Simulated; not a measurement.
Reactions of `C[SiH]1[SiH2][SiH]1Cl`.

Program: an electronic-structure code. Geometries: PBE0-D4/def2-TZVP. ΔE: electronic, gas phase. CCSD(T)/CBS is the MP2 limit (def2-TZVPP, def2-QZVPP) plus CCSD(T) − MP2 in def2-TZVPP, frozen cores. DFT in def2-TZVPP. Elements past krypton have def2 core potentials. For Ge, Sn outer-core shells are correlated without core-valence functions, which leaves a few kJ/mol of doubt a bond. Scalar relativity is left out up to krypton. One conformer a species, not always the lowest.

```
                                                                                                         reaction  CCSD(T)/CBS(def2) (eV)
            `C[Si@@H]1[SiH2][Si@@H]1Cl` + `F[SiH]1[O][SnH2]1` → `C[SiH]1[SiH2][SiH2]1` + `F[Si@H]1[O][Sn@H]1[Cl]`                   -0.18
                          `C[Si@@H]1[SiH2][Si@@H]1Cl` + `C[S][Sn][SH]` → `C[S][Sn][S]C` + `Cl[SiH]1[SiH2][SiH2]1`                       ?
                                   `C[Si@@H]1[SiH2][Si@@H]1Cl` + `C=CBCl` → `Cl[SiH]1[SiH2][SiH2]1` + `C=CB(C)Cl`                   -0.08
`C[Si@@H]1[SiH2][Si@@H]1Cl` + `[CH3][Ge]([NH2])([OH])[F]` → `C[O][Ge]([CH3])([NH2])[F]` + `Cl[SiH]1[SiH2][SiH2]1`                    1.00
```

**Question.** Fill in the missing values. (Best estimate.)

**Answer.** The program gave: `C[Si@@H]1[SiH2][Si@@H]1Cl` + `C[S][Sn][SH]` → `C[S][Sn][S]C` + `Cl[SiH]1[SiH2][SiH2]1`: +0.79 eV.

Largest T1 diagnostic: 0.017, for `F[SiH]1[O][SnH2]1`.

Wall-clock times of runs on species here (7 to 14 atoms): PBE0-D4/def2-TZVPP single point (11 runs), 2.3 to 8.5 s each on 2 to 4 threads, plus one NVIDIA H100 GPU for 2 of the runs; PBE0-D4/def2-TZVP vibrational analysis (6 runs), 76 s to 2.8 min each on 2 to 4 threads, plus one NVIDIA H100 GPU for one of the runs. They ran on various AMD EPYC and Arm Neoverse processors (where recorded). Some hosts and some GPUs were shared, and the program was a development build.
